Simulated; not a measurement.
Geometry (Å), basis def2-TZVPD:
```xyz
2

Zn     0.00000     0.00000    -1.62891
I      0.00000     0.00000     0.92203
```

Output of a run of the program:

```
WARN dft: RAYON_NUM_THREADS=1 ignored (pool sized by the plan → 1); use --threads N
Functional definition: r2SCANh
integrals: 0.04 GiB planned
899 factors; their error is unknown
mean field: 0.60 GiB planned
mean field evaluation 1: about -56522.1893 eV, gradient 2.0e1 eV
mean field evaluation 2: about -56518.5027 eV, gradient 4.5e1 eV
mean field evaluation 4: about -56523.4956 eV, gradient 1.2e0 eV
mean field evaluation 8: about -56523.4981 eV, gradient 2.8e-2 eV
mean field evaluation 16: about -56523.6103 eV, gradient 3.2e-5 eV
mean field -56523.61034888 eV, -2077.2043672423 hartree, gradient 2.7e-5 eV, S^2 0.756436; 0 other end points of the search recorded, 0 dependent functions left out
the calculation of the forces begins
reference -56523.61036297 eV, -2077.2043677600 hartree; 28, 27 occupied and 82, 83 virtual orbitals, 899 factors
Total energy: -56523.61036297 eV, -2077.2043677600 hartree
Atom 0 at    -0.000000    -0.000000    -1.628914 Å, force     0.000000     0.000000     0.425553 eV/Å
Atom 1 at     0.000000     0.000000     0.922027 Å, force    -0.000000    -0.000000    -0.425553 eV/Å
Dipole moment:     0.000000     0.000000    -0.524838 e Å
```

Q: Write an input that produces this run.

A: One answer among several that fit: 
Input:
```yaml
crystal:
  periodic: [false, false, false]
  atoms:
    - {symbol: Zn, position_ang: [-0.00000000, -0.00000000, -1.62891379]}
    - {symbol: I, position_ang: [0.00000000, 0.00000000, 0.92202668]}
basis:
  gaussian:
    orbitals: def2-TZVPD
hamiltonian:
  xc: {name: r2SCANh}
magnetization: {spin_polarized: true, initial_magnetization: 1}
output: {forces: true}
```
